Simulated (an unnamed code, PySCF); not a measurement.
C5H5F, SMILES F/C=C/C=C=C. Atoms are numbered in the order given.

```xyz
11

C     -0.7831     2.6287     0.0000
C      0.1281     1.6906     0.0000
C      1.0434     0.7412     0.0000
C      0.8088    -0.7090     0.0000
C     -0.3929    -1.2953     0.0000
F     -0.5285    -2.6252     0.0000
H     -1.1816     3.0419     0.9350
H     -1.1816     3.0419    -0.9350
H      2.0949     1.0536     0.0000
H      1.6890    -1.3576     0.0000
H     -1.3517    -0.7680     0.0000
```

The structure is a stationary point at B3LYP-D3(BJ)/def2-SVP. The structure was generated by enumeration; whether it is a known compound was not checked. One conformer was computed; it need not be the lowest.

Two levels are set side by side: PBE-D3(BJ)/def2-SVP (unnamed code) and B3LYP-D3(BJ)/def2-SVP (unnamed code). Each level has its own optimised geometry; the coordinates shown are those of the second. Frequencies come from the Hessian of PySCF at each geometry. Differences are taken from unrounded values.

| quantity | B3LYP-D3(BJ) | PBE-D3(BJ) | PBE-D3(BJ) minus B3LYP-D3(BJ) |
|---|---|---|---|
| mean bond length (Å) | 1.225 | 1.232 | 0.007 |
| bond C1–C2 (Å) | 1.308 | 1.315 | 0.007 |
| bond C2–C3 (Å) | 1.319 | 1.328 | 0.009 |
| bond C3–C4 (Å) | 1.469 | 1.467 | -0.002 |
| bond C4–C5 (Å) | 1.337 | 1.348 | 0.011 |
| bond C5–F6 (Å) | 1.337 | 1.341 | 0.004 |
| bond C1–H7 (Å) | 1.097 | 1.105 | 0.008 |
| bond C1–H8 (Å) | 1.097 | 1.105 | 0.008 |
| bond C3–H9 (Å) | 1.097 | 1.105 | 0.008 |
| bond C4–H10 (Å) | 1.093 | 1.101 | 0.008 |
| bond C5–H11 (Å) | 1.094 | 1.103 | 0.009 |
| highest harmonic wavenumber (cm⁻¹) | 3195 | 3124 | -72 |
| mean harmonic wavenumber (cm⁻¹) | 1324 | 1287 | -37 |
| zero-point energy (kcal/mol) | 51.09 | 49.66 | -1.43 |

Exact exchange shortens and stiffens bonds; PBE has none. Differences between two approximate levels are no errors against the true value.
